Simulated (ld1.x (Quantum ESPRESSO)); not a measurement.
# mercury (Hg): RRKJ pseudisation with PBE, scalar-relativistic reference atom.

- Element: mercury (Hg)
- Generator: ld1.x (Quantum ESPRESSO) 7.5
- Type: norm-conserving RRKJ (Kleinman–Bylander form)
- Functional: PBE
- Relativity: scalar-relativistic
- Frozen core: [Xe] 4f14
- Valence charge: 12
- Reference configuration: 5d10 6s1.75 6p0.25
- Partial waves: 6s (bound): rc 1.70 bohr; 6p (bound): rc 2.55 bohr; 5d (bound): rc 1.90 bohr
- Local potential: the d channel
- Core correction: a·sin(br)/r model core inside 1.75 bohr

All-electron outer shells of the reference configuration (PBE, scalar-relativistic, ld1.x):

| shell | level (eV) | outermost node (bohr) | outermost maximum (bohr) |
| --- | --- | --- | --- |
| 4f | -96.50 | – | 0.37 |
| 5p | -67.14 | 0.51 | 0.93 |
| 5d | -10.46 | 0.55 | 1.17 |
| 6s | -7.26 | 1.08 | 2.18 |
| 6p | -1.37 | 1.28 | 3.30 |

Q: Is a potential produced?

A: No. ld1.x (Quantum ESPRESSO) 7.5 stopped with "compute_chi: n is too large": the Bessel-function wave could not be built (negative determinant in compute_phi), and the routine for χ then failed on it.

The run behind this lasted 0.21 s of wall time on one thread (processor not recorded).
